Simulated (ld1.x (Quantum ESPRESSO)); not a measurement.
## radium, TM: configuration errors across variants

```json
{
 "Element": "Ra (Z = 88)",
 "Generator": "ld1.x (Quantum ESPRESSO) 7.5",
 "Type": "norm-conserving Troullier–Martins (Kleinman–Bylander form)",
 "Functional": "PBE",
 "Relativity": "scalar-relativistic",
 "Frozen core": "[Rn]",
 "Valence charge": "2",
 "Reference configuration": "6d0.5 7s1.5 7p0",
 "Partial waves": "7p (bound, empty): rc 3.40 bohr; 6d (bound): rc 4.20 bohr; 7s (bound): rc 3.60 bohr",
 "Local potential": "the s channel",
 "Core correction": "a·sin(br)/r model core, default radius (core density twice the valence density)"
}
```

All-electron excitation energies from the reference (eV): (1) 6d0 7s2 7p0 -0.987; (2) 6d0 7s1 7p0 4.458; (3) 6d0 7s1.5 7p0 1.182; (4) 6d0 7s0 7p1 7.517; (5) 6d0 7s0 7p2 3.823; (6) 6d1 7s1 7p0 0.993; (7) 6d1 7s0 7p0 6.092.

A true bound ghost makes a file unfit for plane-wave use even where its test errors are small: the radial tests pick states by their node count and pass the ghost by. Where a test does run into it, the solver fails or the error is huge.

Errors AE − PS in meV (a dash: test not solved or not reliable):

```csv
change,(1),(2),(3),(4),(5),(6),(7),bound ghosts
base,-0.8,-19,-5.1,-39,-32,-3.4,-12,p
wave 7p (bound): rc 3.40 bohr becomes 7p (bound): rc 2.92 bohr,-0.8,-19,-5.1,+11,+85,-3.4,-12,p
wave 7p (bound): rc 3.40 bohr becomes 7p (bound): rc 3.54 bohr,-0.8,-19,-5.1,-34,-31,-3.4,-12,p
wave 7p (bound): rc 3.40 bohr becomes 7p (bound): rc 4.08 bohr,-0.8,-19,-5.1,-38,-43,-3.4,-12,none
wave 7p (bound): rc 3.40 bohr becomes 7p (bound): rc 4.50 bohr,-0.8,-19,-5.1,-60,-69,-3.4,-12,none
wave 7p (bound): rc 3.40 bohr becomes 7p (bound): rc 4.92 bohr,-0.8,-19,-5.1,-78,-89,-3.4,-12,none
```

Q: Give the same row for: wave 7p (bound): rc 3.40 bohr becomes 7p (bound): rc 2.40 bohr.

A: -0.8, -19, -5.1, –, –, -3.4, -12; bound ghosts: p. Not counted: 6d0 7s0 7p1 (solver errors, printed error -1.8 eV); 6d0 7s0 7p2 (solver errors, printed error -6.7 eV).

Cost: 7 timed runs behind this took 1.6 s of wall time each, on one thread (processor not recorded).
